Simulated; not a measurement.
Reactions of C$_{2}$H$_{7}$Sb (`C[CH2][SbH2]`).

Gas-phase electronic energies from the program, PBE0-D4/def2-TZVP geometries. CCSD(T)/CBS adds triple-zeta CCSD(T) − MP2 to the extrapolated MP2 energy (def2 sets, frozen cores). This one scheme is used for every species. def2 core potentials past Kr. For Sb, Sn, Te outer-core shells are correlated without core-valence functions, which leaves a few kJ/mol of doubt a bond. One conformer a species, not always the lowest.

```
                                                                 reaction  CCSD/CBS(def2) (kcal/mol)
              `C[CH2][SbH2]` + `CSC(F)(F)F` → `C[S][SbH2]` + `CCC(F)(F)F`                      -26.9
                    `C[CH2][SbH2]` + silanol → `[SiH3][O][SbH2]` + ethane                       -8.3
               `C[CH2][SbH2]` + `OCO[SiH3]` → `[OH][SbH2]` + `CCCO[SiH3]`                      -11.8
            `C[CH2][SbH2]` + `OC1(F)COC1` → `C[CH2][SbH][OH]` + `FC1COC1`                      -13.7
                `C[CH2][SbH2]` + `NC(F)[TeH]` → `[SbH2][TeH]` + `CCC(N)F`                      -36.1
                    `C[CH2][SbH2]` + `CC(N)O` → `CNC(C)O` + `[CH3][SbH2]`                        6.9
            `C[CH2][SbH2]` + `C=NCO[SiH3]` → `C=NC[O][SbH2]` + `CC[SiH3]`                       17.6
               `C[CH2][SbH2]` + `CBN[SiH3]` → `[SiH3][NH][SbH2]` + `CBCC`                       28.0
                         `C[CH2][SbH2]` + `OC(F)F` → `CCOC(F)F` + stibine                       12.7
`C[CH2][SbH2]` + `C[SiH](Cl)[SnH3]` → `C[SiH](Cl)[SbH2]` + `C[CH2][SnH3]`                       -3.3
```

**Question.** Give the CCSD(T)/CBS values in the same order. (Estimate.)

**Answer.** The calculation gave: -26.1, -7.8, -11.6, -13.8, -34.8, 7.0, 16.9, 28.5, 13.2, -3.3 kcal/mol.

Largest T1 diagnostic: 0.014, for `[OH][SbH2]`.

Wall times of runs on species here (4 to 15 atoms): PBE0-D4/def2-TZVP relaxation (31 runs), 1.9 to 87 s each on 2 to 4 threads, plus one NVIDIA H100 GPU for one of the runs; PBE0-D4/def2-TZVP vibrational analysis (23 runs), 3.5 s to 3.2 min each on 2 to 4 threads, plus one NVIDIA H100 GPU for one of the runs. They ran on various AMD EPYC and Arm Neoverse processors (where recorded). Some hosts and some GPUs were shared, so the times are rough. The program was a development build.
